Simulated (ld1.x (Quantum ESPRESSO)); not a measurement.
# How hard is this Fe TM semilocal potential?

Fe, norm-conserving Troullier–Martins (semilocal form), made with ld1.x (Quantum ESPRESSO) 7.5 (PBE, scalar-relativistic). Core [Ne] 3s2, reference 3p6 3d6 4s1.5 4p0 (charge +0.5). Waves: 4s (bound): rc 1.70 bohr; 3p (bound): rc 1.35 bohr; 3d (bound): rc 1.15 bohr. Local part: the d channel. Core correction: a·sin(br)/r model core, default radius (core density twice the valence density).

The pseudo-atom Hamiltonian at the reference potential is diagonalised in spherical Bessel functions j_l(qr) that vanish at 20 bohr, with q² up to the cutoff. All-electron valence levels (Ry): 4s -0.6387, 3p -4.7126, 4p -0.3070, 3d -0.8486.

Question: How do the lowest levels (Ry) of each channel move with the cutoff, and are there ghosts?

Answer:

| cutoff (Ry) | s #1 | p #1 | p #2 | d #1 | d #2 | Σ f·Δε (mRy) |
| --- | --- | --- | --- | --- | --- | --- |
| 8 | -0.6148 | -1.8812 | -0.1718 | -0.0692 | 0.0023 | 21702.2 |
| 18 | -0.6310 | -3.5717 | -0.2493 | -0.0786 | -0.0069 | 11478.0 |
| 30 | -0.6368 | -4.4199 | -0.2901 | -0.0938 | -0.0167 | 6289.5 |
| 50 | -0.6384 | -4.6934 | -0.3068 | -0.2227 | -0.0398 | 3872.8 |
| 80 | -0.6386 | -4.7121 | -0.3086 | -0.5959 | -0.0508 | 1520.7 |
| 120 | -0.6387 | -4.7125 | -0.3086 | -0.8261 | -0.0534 | 137.0 |
| 180 | -0.6387 | -4.7126 | -0.3086 | -0.8486 | -0.0536 | 1.1 |
| 300 | -0.6387 | -4.7126 | -0.3086 | -0.8488 | -0.0536 | 0.2 |
| 400 | -0.6387 | -4.7126 | -0.3086 | -0.8488 | -0.0536 | 0.0 |

Result: no extra level below or beside the all-electron valence levels (s, p, d tested); the semilocal form is local in each channel, so this says nothing of the separable form that plane-wave codes build from it; 10 mRy is reached at 160 Ry and 1 mRy at 230 Ry.

Time and hardware: the calculation behind this took 1.4 s of wall time on one thread (processor not recorded).
